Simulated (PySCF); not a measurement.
Ranking problems on computed properties.

Each SMILES stands for a single optimised conformer of the isolated species, non-relativistic unless stated. Electronic properties by PySCF.

Dipoles, sizes and rotational constants follow the conformer. The torsions of the flexible species, by atom-mapped SMILES:
- `[H]/[N:1]=[CH:2]\[c:3]1[cH:4][cH:5][c:6]([SH:7])[cH:8][cH:9]1`: N1–C2–C3–C4 -176°, H–S7–C6–C5 0°
- `[N:1]#[C:2][SiH2:3][OH:4]`: H–O4–Si3–C2 56°
- `[CH3:1][O:2][C@:3]1([F:4])[CH2:5][O:6]1`: C1–O2–C3–F4 -69°
- `[SH:1][CH2:2][c:3]1[cH:4][cH:5][cH:6][cH:7][n:8]1`: S1–C2–C3–C4 82°, H–S1–C2–C3 61°
- `[CH3:1][C@@:2]1([CH2:3][Cl:4])[CH2:5][CH2:6][O:7]1`: C1–C2–C3–Cl4 68°
- `[CH3:1]/[CH:2]=[C:3](/[CH2:4][OH:5])[CH2:6][Cl:7]`: C2–C3–C4–O5 -121°, C2–C3–C6–Cl7 -83°, H–O5–C4–C3 63°
- `[CH2:1]=[CH:2][CH2:3][N:4]([CH3:5])[CH:6]=[CH2:7]`: C1–C2–C3–N4 124°, C2–C3–N4–C5 -66°, C3–N4–C6–C7 -156°

The conformers of `CNC1CC=CC1` aren't listed.

Question: Rank by lowest triplet excitation (Tamm–Dancoff), highest first (TDA PBE0/def2-SVPD at GFN2-xTB geometries).
A. `C/N=C1\CC[C@@H]1C`
B. `[H]/N=C\c1ccc(S)cc1`
C. `N#C[SiH2]O`
D. `[C@]1(OC)(CO1)F`
E. `SCc1ccccn1`
F. `C[C@@]1(CCl)CCO1`

Answer: D (7.97 eV), F (6.29 eV), C (5.84 eV), A (4.20 eV), E (4.03 eV), B (3.17 eV).

Give the two extremes of that set in kJ/mol.

`[H]/N=C\c1ccc(S)cc1`: 305 kJ/mol; `CO[C@]1(F)CO1`: 769 kJ/mol.

Question: Rank by HOMO–LUMO gap, lowest first (PBE0/def2-SVPD at GFN2-xTB geometries).
A. `C1C[C@H](C)/C1=N/C`
B. `N#C[SiH2]O`
C. `CO[C@]1(F)CO1`
D. `SCc1ccccn1`
E. `C/C=C(\CCl)CO`
F. `C[C@@]1(CCl)CCO1`

Answer: D (5.82 eV), A (6.74 eV), E (6.84 eV), F (7.96 eV), B (8.50 eV), C (9.49 eV).

Question: Rank by HOMO energy, lowest first (PBE0/def2-SVPD at GFN2-xTB geometries).
A. `C/C=C(/CO)CCl`
B. `CC1=NC=CN=C1Cl`
C. `C=CN(CC=C)C`
D. `N#C[SiH2]O`
E. `CO[C@]1(F)CO1`

Answer: D (-9.65 eV), E (-8.67 eV), B (-7.65 eV), A (-7.43 eV), C (-5.69 eV).

Question: Rank by lowest singlet excitation, lowest first (TDDFT PBE0/def2-SVPD at GFN2-xTB geometries).
A. `N#C[SiH2]O`
B. `[H]/N=C\c1ccc(S)cc1`
C. `CNC1CC=CC1`
D. `Cc1nccnc1Cl`

Answer: D (4.25 eV), B (4.39 eV), C (6.02 eV), A (6.82 eV).

Question: Rank by dipole moment, highest first (PBE0/def2-SVPD at GFN2-xTB geometries).
A. `C(=C)CN(C)C=C`
B. `C/N=C1\CC[C@@H]1C`
C. `C/C=C(\CCl)CO`
D. `[H]/N=C\c1ccc(S)cc1`
E. `SCc1ccccn1`
F. `CO[C@]1(F)CO1`

Answer: C (3.11 D), D (2.66 D), E (2.38 D), B (1.67 D), A (1.42 D), F (1.14 D).

Question: Rank by electronic spatial extent ⟨r²⟩ about the centre of nuclear charge, lowest first (PBE0/def2-SVPD at GFN2-xTB geometries).
A. `F[C@@]1(OC1)OC`
B. `C[C@@]1(CCl)CCO1`
C. `Cc1c(Cl)nccn1`
D. `[H]/N=C\C1=CC=C(S)C=C1`
E. `SCc1ccccn1`

Answer: A (501 bohr²), B (972 bohr²), C (1039 bohr²), E (1229 bohr²), D (1715 bohr²).

Give the two extremes of that set in Å².

`CO[C@]1(F)CO1`: 140 Å²; `[H]/N=C\c1ccc(S)cc1`: 480 Å².

Run times: 10 timed runs behind this (TDDFT PBE0/def2-SVPD; inputs of 7 to 18 atoms) needed 14 to 80 s of wall time each (median 37 s), on one thread of various Arm Neoverse and Intel Xeon processors. The hosts were shared with other jobs.
